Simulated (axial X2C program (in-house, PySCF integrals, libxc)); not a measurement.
## NhF: from the spin-free to the two-component result

Computed with an axial X2C code built on PySCF integrals. Spin-free means the one-electron spin-free X2C Hamiltonian; two-component (2c) means X2C with spin–orbit coupling and atomic mean-field two-electron Coulomb and Gaunt terms, so the difference of the two also holds small scalar two-electron terms. Basis: Nh dyall-cv3z [14s16p11d8f1g], F dyall-av3z [7s6p3d2f] (cores contracted in-house); Gaussian nuclei, density fitting, unrestricted open shells. Masses: Nh 286 u (mass number), F 18.998 u.

Spin-free state: M_S = 0, Λ = 0 (closed shell); fragments Nh + F.

```tsv
level	Re (Å)	ωe (cm⁻¹)	De (eV)	μ (D)
PBE0	2.236	419.9	4.795	-5.47
HF	2.248	407.0	2.861	-6.22
MP2	2.235	423.7	5.210	n/a
CCSD	2.240	417.3	4.769	n/a
CCSD(T)	2.240	419.1	n/a	n/a
BP86	2.259	406.6	5.199	-5.23
```

Correlated methods: 20 electrons correlated (number of frozen shells: Nh 6 s, 5 p, 3 d, 2 f; F 1 s), 248 virtual spin orbitals or spinors in MP2, 110 natural virtuals in coupled cluster.

Dipoles are positive if F is the positive end.

Two-component determinant lowest at the distance of the search:

Ω = 0 (closed shell); fragments Nh + F.

```csv
level,Re (Å),ωe (cm⁻¹),De (eV),μ (D)
PBE0,2.191,430.8,2.896,-4.30
HF,2.180,429.1,0.632,-4.94
MP2,2.197,443.4,3.359,n/a
CCSD,2.194,434.9,2.791,n/a
CCSD(T),2.198,435.4,n/a,n/a
BP86,2.228,407.0,3.477,-4.17
```

(1) From the two tables, how do the constants change at the CCSD(T) level (2c against spin-free)?

The state is a single determinant with fixed occupations, the lowest that a limited PBE0 search found. Closed shells are restricted here (equal orbitals for both partners); the stretched side of such a curve lies too high. Dissociation energies refer to the lowest single-determinant-based atoms at the same level and basis. De is not given where an atomic determinant may have missed its ground term or J level, or where the truncated virtual space spoils (T). Coupled cluster ran in a truncated set of natural virtual spinors; the MP2 energy of the rest was added. (T) has no such correction and the atoms are truncated less, which lowers De at CCSD(T) by a hundredth of an eV or more. The 2c atoms are single determinants rather than J levels; their spin–orbit lowering is only partly caught, and De is too large by that part. This holds for PBE0, BP86. The functionals have no current-density term, which raises determinants with orbital currents, atoms included.

Results:

(1) At the CCSD(T) level Re drops by 0.042 Å and ωe goes up by 16.3 cm⁻¹.

Cost: 10 timed runs behind this (inputs of 2 atoms) took 3.5 s to 4.5 min of wall time each (median 7.4 s), on one thread of Intel Xeon at 2.3 GHz. The hosts were shared, so the times are rough.
